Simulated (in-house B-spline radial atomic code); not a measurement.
Ionisation energies along the 56-electron series, configuration [Kr] 4d10 4f10, as differences of self-consistent energies. Dirac energy differences include first-order Breit, QED and recoil terms. NIST's values go from ground level to ground level; the uncertainty of those that are theory runs from under 0.1 % in few-electron ions to several per cent in heavy many-electron ones. Computed with a B-spline radial code for spherical atoms: Dirac-Hartree-Fock, average of the configuration, finite nuclei.

```csv
ion,configuration after,ionisation energy (eV),IE/(q+1)² (eV),Breit and QED recoil part (eV),tabulated value (eV),tabulated kind,computed minus tabulated (eV)
Bi27+,[Kr] 4d10 4f9,937.9,1.1963,-0.028407,930,tabulated theory,7.9
Po28+,[Kr] 4d10 4f9,999.7,1.1886,-0.047308,990,tabulated theory,9.7
At29+,[Kr] 4d10 4f9,1063.2,1.1813,-0.067988,1050,tabulated theory,13.2
Rn30+,[Kr] 4d10 4f9,?,?,?,?,tabulated theory,?
Fr31+,[Kr] 4d10 4f9,1195.4,1.1674,-0.1149,1180,tabulated theory,15.4
Ra32+,[Kr] 4d10 4f9,1264.2,1.1609,-0.1412,1250,tabulated theory,14.2
Ac33+,[Kr] 4d10 4f9,1334.7,1.1546,-0.16945,1310,tabulated theory,24.7
Th34+,[Kr] 4d10 4f9,1406.9,1.1485,-0.19973,1380,tabulated theory,26.9
Pa35+,[Kr] 4d10 4f9,1480.8,1.1426,-0.23201,1450,tabulated theory,30.8
U36+,[Kr] 4d10 4f9,1556.5,1.1369,-0.26645,1520,tabulated theory,36.5
Np37+,[Kr] 4d10 4f9,?,?,?,?,tabulated theory,?
Pu38+,[Kr] 4d10 4f9,1713.0,1.1262,-0.3417,1660,tabulated theory,53.0
Am39+,[Kr] 4d10 4f9,1793.8,1.1211,-0.38264,1730,tabulated theory,63.8
Cm40+,[Kr] 4d10 4f9,1876.4,1.1162,-0.4258,1810,tabulated theory,66.4
Bk41+,[Kr] 4d10 4f9,1960.6,1.1115,-0.47132,1890,tabulated theory,70.6
Cf42+,[Kr] 4d10 4f9,?,?,?,?,tabulated theory,?
Es43+,[Kr] 4d10 4f9,2134.3,1.1024,-0.56951,2040,tabulated theory,94.3
Fm44+,[Kr] 4d10 4f9,2223.7,1.0981,-0.62228,2120,tabulated theory,103.7
Md45+,[Kr] 4d10 4f9,2314.9,1.094,-0.67754,2200,tabulated theory,114.9
```

(1) Fill in the row of Rn30+.

(2) Fill in the row of Np37+.

(3) Fill in the row of Cf42+.

Where a p, d or f electron is removed, the computed value is a mean over both j, so part of the spin-orbit splitting enters the gap to the tabulated one, beside averaging over terms, missing correlation and the tabulated value's own uncertainty.

## Answers

(1) ionisation energy (eV): 1128.4; IE/(q+1)² (eV): 1.1742; Breit and QED recoil part (eV): -0.090517; tabulated value (eV): 1110; computed minus tabulated (eV): 18.4.

(2) ionisation energy (eV): 1633.9; IE/(q+1)² (eV): 1.1315; Breit and QED recoil part (eV): -0.30295; tabulated value (eV): 1590; computed minus tabulated (eV): 43.9.

(3) ionisation energy (eV): 2046.6; IE/(q+1)² (eV): 1.1069; Breit and QED recoil part (eV): -0.51921; tabulated value (eV): 1960; computed minus tabulated (eV): 86.6.

Run times: 38 timed runs behind this took 0.47 to 1.6 s of wall time each (median 0.94 s), on one thread (processor not recorded).
